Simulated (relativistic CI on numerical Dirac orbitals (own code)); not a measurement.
**Forbidden transitions in Fl LV**

Method of calculation: Dirac-Coulomb-Breit CI, orbitals from a KLI potential per configuration, model QED (radiative potential, 1s self-energy scaled to tabulated hydrogen-like ionisation energies up to Z = 110 and extrapolated), unscaled Slater integrals (own radial code, finite nucleus).

CI space (outside the closed core [Kr]): 4d¹⁰4f¹⁴, 4d¹⁰4f¹³5s, 4d¹⁰4f¹²5s², 4d¹⁰4f¹³5p, 4d¹⁰4f¹²5s5p, 4d⁹4f¹⁴5s, 4d⁹4f¹³5s², 4d¹⁰4f¹³5d, 4d¹⁰4f¹²5s5d, 4d¹⁰4f¹²5p², 4d⁹4f¹³5s5p, 4d⁹4f¹⁴5p, 4d¹⁰4f¹³5f, 4d¹⁰4f¹²5p5d, 4d⁸4f¹⁴5s², 4d¹⁰4f¹³6s. Levels of other configurations are missing.

```csv
λ vac (Å),Lower,Upper,Type,A (s⁻¹),gf,Branching (%)
14.084,4d¹⁰4f¹³5s ³F°4 [2],4d¹⁰4f¹²5s5p ³P°2 [131],E2,9.17e+08,1.36e-04,5.7
14.090,4d¹⁰4f¹³5s ³F°3 [5],4d¹⁰4f¹²5s5p ¹P°1 [182],E2,7.74e+08,6.91e-05,2.0
14.203,4d¹⁰4f¹³5s ³F°4 [2],4d¹⁰4f¹²5s5p ³H°6 [127],E2,1.25e+08,4.93e-05,5.4
14.214,4d¹⁰4f¹³5s ¹F°3 [3],4d¹⁰4f¹²5s5p ³F°2 [129],E2,7.67e+08,1.16e-04,3.5
14.220,4d¹⁰4f¹³5s ³F°4 [2],4d¹⁰4f¹²5s5p ³F°4 [125],E2,6.67e+08,1.82e-04,5.5
14.227,4d¹⁰4f¹³5s ³F°3 [5],4d¹⁰4f¹²5s5p ¹F°3 [170],E2,7.99e+08,1.70e-04,3.1
14.244,4d¹⁰4f¹³5s ³F°4 [2],4d¹⁰4f¹²5s5p ³G°4 [124],E2,2.88e+08,7.87e-05,3.2
14.266,4d¹⁰4f¹³5s ¹F°3 [3],4d¹⁰4f¹²5s5p ³G°4 [124],E2,1.49e+09,4.08e-04,16.7
14.300,4d¹⁰4f¹³5s ³F°2 [4],4d¹⁰4f¹²5s5p ⁵G°3 [159],E2,5.52e+08,1.18e-04,2.1
20.291,4d¹⁰4f¹³5s ³F°2 [4],4d¹⁰4f¹²5s5p ³P°0 [83],E2,1.76e+08,1.09e-05,53.3
20.801,4d¹⁰4f¹³5s ³F°4 [2],4d¹⁰4f¹²5s5p ³K°6 [59],E2,7.93e+07,6.69e-05,4.3
20.919,4d¹⁰4f¹³5s ³F°2 [4],4d¹⁰4f¹²5s5p ³F°2 [76],E2,1.19e+08,3.89e-05,10.3
21.259,4d¹⁰4f¹³5s ³F°4 [2],4d¹⁰4f¹²5s5p ⁵I°5 [47],E2,3.85e+07,2.87e-05,5.4
21.309,4d¹⁰4f¹³5s ¹F°3 [3],4d¹⁰4f¹²5s5p ⁵I°5 [47],E2,1.54e+07,1.15e-05,2.2
23.576,4d¹⁰4f¹³5s ³F°2 [4],4d¹⁰4f¹²5s5p ³P°0 [45],E2,1.14e+06,9.46e-08,9.5
33.088,4d¹⁰4f¹³5p ³D3 [6],4d¹⁰4f¹²5s² ³P1 [27],E2,4.23e+04,2.08e-08,4.0
33.507,4d¹⁰4f¹³5p ³G4 [7],4d¹⁰4f¹²5s² ¹I6 [26],E2,3.88e+04,8.49e-08,n/a
33.543,4d¹⁰4f¹³5p ³D3 [6],4d¹⁰4f¹²5s² ³P2 [25],E2,3.47e+04,2.93e-08,3.2
34.680,4d¹⁰4f¹³5p ³G4 [7],4d¹⁰4f¹²5s² ³H5 [18],E2,2.25e+04,4.47e-08,2.2
37.497,4d¹⁰4f¹²5s5p ³D°2 [41],4d¹⁰4f¹²5s5p ³P°0 [137],E2,3.97e+07,8.36e-06,2.3
38.258,4d¹⁰4f¹²5s5p ⁵G°6 [30],4d¹⁰4f¹²5s5p ⁵I°8 [120],E2,5.93e+07,2.21e-04,25.5
38.298,4d¹⁰4f¹²5s5p ³K°6 [59],4d¹⁰4f¹²5s5p ³K°8 [175],E2,3.67e+07,1.37e-04,15.9
38.459,4d¹⁰4f¹²5s5p ³D°1 [42],4d¹⁰4f¹²5s5p ³P°0 [137],M1,1.31e+08,2.89e-05,7.5
38.481,4d¹⁰4f¹²5s5p ³H°6 [36],4d¹⁰4f¹²5s5p ³H°6 [127],M1,5.15e+07,1.49e-04,2.2
38.486,4d¹⁰4f¹²5s5p ³F°2 [44],4d¹⁰4f¹²5s5p ³P°0 [137],E2,7.22e+07,1.60e-05,4.2
39.243,4d¹⁰4f¹²5s5p ³K°7 [64],4d¹⁰4f¹²5s5p ³K°8 [175],E2,2.46e+07,9.64e-05,10.6
39.243,4d¹⁰4f¹²5s5p ³K°7 [64],4d¹⁰4f¹²5s5p ³K°8 [175],M1,1.28e+08,5.04e-04,55.6
39.268,4d¹⁰4f¹²5s5p ³I°7 [34],4d¹⁰4f¹²5s5p ⁵I°8 [120],E2,2.51e+07,9.85e-05,10.8
39.268,4d¹⁰4f¹²5s5p ³I°7 [34],4d¹⁰4f¹²5s5p ⁵I°8 [120],M1,1.28e+08,5.02e-04,55.0
39.284,4d¹⁰4f¹²5s5p ³H°6 [66],4d¹⁰4f¹²5s5p ³K°8 [175],E2,3.90e+07,1.53e-04,16.9
39.354,4d¹⁰4f¹²5s5p ³H°6 [36],4d¹⁰4f¹²5s5p ⁵I°8 [120],E2,2.00e+07,7.88e-05,8.6
232.28,4d¹⁰4f¹²5s² ³H6 [10],4d¹⁰4f¹²5s² ¹I6 [26],M1,1.88e+05,1.98e-05,n/a
238.81,4d¹⁰4f¹²5s² ³P1 [27],4d¹⁰4f¹²5s² ¹S0 [32],M1,1.79e+06,1.53e-05,95.8
267.67,4d¹⁰4f¹²5s² ¹D2 [16],4d¹⁰4f¹²5s² ³P1 [27],M1,3.53e+05,1.14e-05,33.4
285.72,4d¹⁰4f¹²5s² ³H5 [18],4d¹⁰4f¹²5s² ³H4 [28],M1,9.81e+05,1.08e-04,36.6
288.55,4d¹⁰4f¹³5s ³F°4 [2],4d¹⁰4f¹³5s ³F°3 [5],M1,5.80e+05,5.06e-05,n/a
292.96,4d¹⁰4f¹²5s² ³F4 [11],4d¹⁰4f¹²5s² ³F3 [21],M1,6.16e+05,5.55e-05,23.4
298.02,4d¹⁰4f¹³5s ¹F°3 [3],4d¹⁰4f¹³5s ³F°3 [5],M1,2.08e+04,1.94e-06,n/a
300.65,4d¹⁰4f¹²5s² ¹D2 [16],4d¹⁰4f¹²5s² ³P2 [25],M1,5.05e+05,3.42e-05,47.0
303.42,4d¹⁰4f¹²5s² ³H6 [10],4d¹⁰4f¹²5s² ³H5 [18],M1,8.63e+05,1.31e-04,84.1
305.92,4d¹⁰4f¹²5s² ¹G4 [20],4d¹⁰4f¹²5s² ³H4 [28],M1,2.32e+05,2.93e-05,8.7
306.15,4d¹⁰4f¹³5s ¹F°3 [3],4d¹⁰4f¹³5s ³F°2 [4],M1,5.68e+05,3.99e-05,100.0
320.42,4d¹⁰4f¹²5s² ³F4 [11],4d¹⁰4f¹²5s² ³H5 [18],M1,2.92e+04,4.94e-06,2.8
367.39,4d¹⁰4f¹²5s² ¹D2 [16],4d¹⁰4f¹²5s² ³F3 [21],M1,8.70e+04,1.23e-05,3.3
383.49,4d¹⁰4f¹²5s² ³P0 [17],4d¹⁰4f¹²5s² ³P1 [27],M1,1.71e+05,1.13e-05,16.2
```

Terms are leading LS components. Brackets give the number of a level in order of energy, since labels repeat. The list gives strong lines, with weight on those to low levels, among the lowest 200 of 1500 levels, so that lines to higher ones, which can be the strongest, are missing. Levels whose partners in the same complex of configurations lie outside the list can be far off, and so can their lines. Rates are taken at the computed energies, electric ones in the length gauge.

At this charge energies of transitions that change n are usually good to better than 1 %, and those within a shell (Δn = 0) to a few per cent.

(1) From the table, what is the radiative lifetime of 4d¹⁰4f¹²5s5p ⁵I°8?

Answers

(1) The listed rates from this level add up to about 2.32e+08 s⁻¹, 100 % of its decay; with all channels τ = 4.30e-09 s.

LS names give the leading component of a level, which can be under half, so a name can repeat, a term be missing and a line seem to break the LS rules.

Timing: the calculation behind this needed 2.6 s of wall time on one thread (processor not recorded).
